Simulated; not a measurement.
Ts30+, 87 electrons, occupied as [Rn] 7s1 (not the ground configuration).

All-electron calculation, non-relativistic Kohn-Sham, PBE, spin-unpolarised, spherical densities, point nucleus; relativity is left out, which matters for an element this heavy. Program: a radial shooting solver on a logarithmic mesh with Libxc functionals.

Energy parts (eV):
| part | energy |
|---|---|
| total | -1223685.30 |
| kinetic | 1223535.66 |
| electron-nucleus | -2817184.22 |
| Hartree | 386290.08 |
| exchange-correlation | -16326.82 |

Orbitals (lengths in bohr, moments of r in powers of bohr):
[
 {"orbital": "1s", "occ.": "2", "eigenvalue (eV)": "-166407.0", "<1/r>": "116.4", "<r^2>": "0.0002223", "<r>": "0.01290"},
 {"orbital": "2s", "occ.": "2", "eigenvalue (eV)": "-31092.18", "<1/r>": "27.88", "<r^2>": "0.003356", "<r>": "0.05355"},
 {"orbital": "2p", "occ.": "6", "eigenvalue (eV)": "-30335.11", "<1/r>": "27.94", "<r^2>": "0.002449", "<r>": "0.04504"},
 {"orbital": "3s", "occ.": "2", "eigenvalue (eV)": "-9195.179", "<1/r>": "11.23", "<r^2>": "0.01947", "<r>": "0.1308"},
 {"orbital": "3p", "occ.": "6", "eigenvalue (eV)": "-8807.489", "<1/r>": "11.20", "<r^2>": "0.01756", "<r>": "0.1234"},
 {"orbital": "3d", "occ.": "10", "eigenvalue (eV)": "-8083.324", "<1/r>": "11.18", "<r^2>": "0.01301", "<r>": "0.1060"},
 {"orbital": "4s", "occ.": "2", "eigenvalue (eV)": "-3301.416", "<1/r>": "5.357", "<r^2>": "0.07994", "<r>": "0.2669"},
 {"orbital": "4p", "occ.": "6", "eigenvalue (eV)": "-3107.808", "<1/r>": "5.297", "<r^2>": "0.07833", "<r>": "0.2632"},
 {"orbital": "4d", "occ.": "10", "eigenvalue (eV)": "-2744.217", "<1/r>": "5.184", "<r^2>": "0.07343", "<r>": "0.2534"},
 {"orbital": "4f", "occ.": "14", "eigenvalue (eV)": "-2234.761", "<1/r>": "5.026", "<r^2>": "0.06086", "<r>": "0.2308"},
 {"orbital": "5s", "occ.": "2", "eigenvalue (eV)": "-1449.816", "<1/r>": "2.821", "<r^2>": "0.2713", "<r>": "0.4937"},
 {"orbital": "5p", "occ.": "6", "eigenvalue (eV)": "-1359.339", "<1/r>": "2.760", "<r^2>": "0.2783", "<r>": "0.4992"},
 {"orbital": "5d", "occ.": "10", "eigenvalue (eV)": "-1192.956", "<1/r>": "2.637", "<r^2>": "0.2919", "<r>": "0.5095"},
 {"orbital": "6s", "occ.": "2", "eigenvalue (eV)": "-780.3308", "<1/r>": "1.634", "<r^2>": "0.7783", "<r>": "0.8386"},
 {"orbital": "6p", "occ.": "6", "eigenvalue (eV)": "-737.2487", "<1/r>": "1.591", "<r^2>": "0.8159", "<r>": "0.8577"},
 {"orbital": "6d", "occ.": "0", "eigenvalue (eV)": "-659.1506", "<1/r>": "1.508", "<r^2>": "0.8962", "<r>": "0.8969"},
 {"orbital": "7s", "occ.": "1", "eigenvalue (eV)": "-489.5278", "<1/r>": "1.059", "<r^2>": "1.856", "<r>": "1.295"},
 {"orbital": "7p", "occ.": "0", "eigenvalue (eV)": "-466.7033", "<1/r>": "1.031", "<r^2>": "1.957", "<r>": "1.329"}
]

The highest occupied level is 7s at -489.53 eV. The configuration is held as typed, so some empty levels lie below it. Summed over all electrons, <r^2> = 15.95 bohr^2, which gives a Langevin (diamagnetic) susceptibility term of -12.6 x 10^-6 cm^3/mol. The density falls to 0.001 e/bohr^3 at r = 2.17 bohr.

Timing: the run behind this needed 0.18 s of wall time on one thread (processor not recorded).
